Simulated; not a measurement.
The input:
Input:
```yaml
crystal:
  periodic: [false, false, false]
  atoms:
    - {symbol: C, position_ang: [1.21347580, -0.33489211, -0.00053948]}
    - {symbol: C, position_ang: [-0.01511352, 0.57959694, -0.00065065]}
    - {symbol: N, position_ang: [-1.29044637, -0.11469946, 0.00111158]}
    - {symbol: H, position_ang: [2.12582993, 0.25587901, -0.00190763]}
    - {symbol: H, position_ang: [1.21478843, -0.97056086, 0.88382899]}
    - {symbol: H, position_ang: [1.21344556, -0.97257980, -0.88345425]}
    - {symbol: H, position_ang: [0.00625613, 1.22117055, -0.88594093]}
    - {symbol: H, position_ang: [0.00760037, 1.22319154, 0.88313798]}
    - {symbol: H, position_ang: [-1.36186295, -0.71028181, 0.82013011]}
    - {symbol: H, position_ang: [-1.36310650, -0.71215141, -0.81643455]}
basis:
  gaussian:
    orbitals: def2-SVP
magnetization: {spin_polarized: false}
correlation: {method: ccsd_t}
```

Question: What does this run give for the total energy, coupled-cluster correlation energy (without the perturbative part), T1 diagnostic, MP2 correlation energy, number of basis functions?

Answer: 
The total energy comes out as -134.6788 Eh and the coupled-cluster correlation energy (without the perturbative part) is -0.5103 Eh. The T1 diagnostic comes out as 0.007 and the MP2 correlation energy comes out as -0.4677 Eh. The number of basis functions is 77.
